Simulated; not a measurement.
Results of a calculation; reference values are marked as such.
Species: Po10+. Configuration: [Xe] 4f13 5d7 (not the ground configuration). Code: a radial shooting solver on a logarithmic mesh with Libxc functionals. Model: scalar-relativistic Kohn-Sham, BLYP, spin-polarised, spherical densities, finite nucleus; open shells are filled with parallel spins first (spin-orbit coupling, left out, can overturn this in heavy ions); Fermi nuclear charge, rms radius 5.5628 fm.

Normalised radial functions P(r) = r R(r), r in bohr:

```
   r/bohr * 5s down (the largest magnitude, 1.37, reaches the edge; | marks zero)
  0.00156                             |  *
 0.001787                             |  *
 0.002048                             |  *
 0.002346                             |   *
 0.002688                             |   *
 0.003079                             |   *
 0.003528                             |   *
 0.004042                             |    *
  0.00463                             |    *
 0.005348                             |    *
 0.006127                             |    *
 0.007019                             |    *
 0.008042                             |    *
 0.009213                             |   *
  0.01056                             |   *
  0.01209                             |  *
  0.01385                             | *
  0.01587                             |*
  0.01819                             *
  0.02083                           * |
  0.02406                          *  |
  0.02757                        *    |
  0.03158                       *     |
  0.03618                      *      |
  0.04146                     *       |
   0.0475                      *      |
  0.05441                       *     |
  0.06234                         *   |
  0.07142                            *|
  0.08183                             |  *
   0.0945                             |      *
   0.1083                             |         *
    0.124                             |          *
   0.1421                             |         *
   0.1628                             |     *
   0.1865                             *
   0.2137                       *     |
   0.2448                 *           |
   0.2805              *              |
   0.3214              *              |
   0.3682                   *         |
   0.4252                            *|
   0.4872                             |        *
   0.5582                             |                 *
   0.6395                             |                        *
   0.7326                             |                          *
   0.8394                             |                        *
   0.9616                             |                    *
    1.102                             |              *
    1.262                             |         *
    1.446                             |     *
     1.67                             |  *
    1.913                             |*
    2.192                             *
    2.511                             *
    2.877                             *
    3.297                             *
```

5s down: eigenvalue -331.50 eV, 4 radial nodes at r = 0.0180, 0.0729, 0.188, 0.432 bohr, <r> = 0.786 bohr, 90 % of the charge inside 1.11 bohr.

The run behind this took 0.35 s of wall time on one thread (processor not recorded).
